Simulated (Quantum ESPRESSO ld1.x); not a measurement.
Results of a calculation; reference values are marked as such.
Species: S3+. Configuration: [Ne] 3s2 3p1 (the NIST ground configuration).

Code: ld1.x of Quantum ESPRESSO 7.5. Model: scalar-relativistic Kohn-Sham, revPBE, spin-unpolarised, spherical densities, point nucleus.

Energy parts (eV):
total: -10793.4
kinetic: 10836.9
electron-nucleus: -25208.4
Hartree: 4243.8
exchange-correlation: -665.6

Orbitals (lengths in bohr, moments of r in powers of bohr):
1s: occ. 2; eigenvalue (eV) -2449.56; <r^2> 0.01262
2s: occ. 2; eigenvalue (eV) -253.500; <r^2> 0.2712
2p: occ. 6; eigenvalue (eV) -198.290; <r^2> 0.2424
3s: occ. 2; eigenvalue (eV) -52.2193; <r^2> 2.644
3p: occ. 1; eigenvalue (eV) -40.2403; <r^2> 3.205

The highest occupied level is 3p at -40.240 eV. Summed over all electrons, <r^2> = 10.52 bohr^2, which gives a Langevin (diamagnetic) susceptibility term of -8.33 x 10^-6 cm^3/mol. For comparison, the ionisation energy in NIST's Atomic Spectra Database is 47.22 eV (semi-empirical). In exact Kohn-Sham theory the highest level is minus the ionisation energy, but local and semilocal functionals leave it too shallow, through self-interaction and a potential that decays too fast; potentials with the right tail come closer.

Beside tabulated values, note that spin-unpolarised runs miss the spin-polarisation part of the exchange energy of open shells.

The calculation behind this took 0.61 s on one thread (processor not recorded).
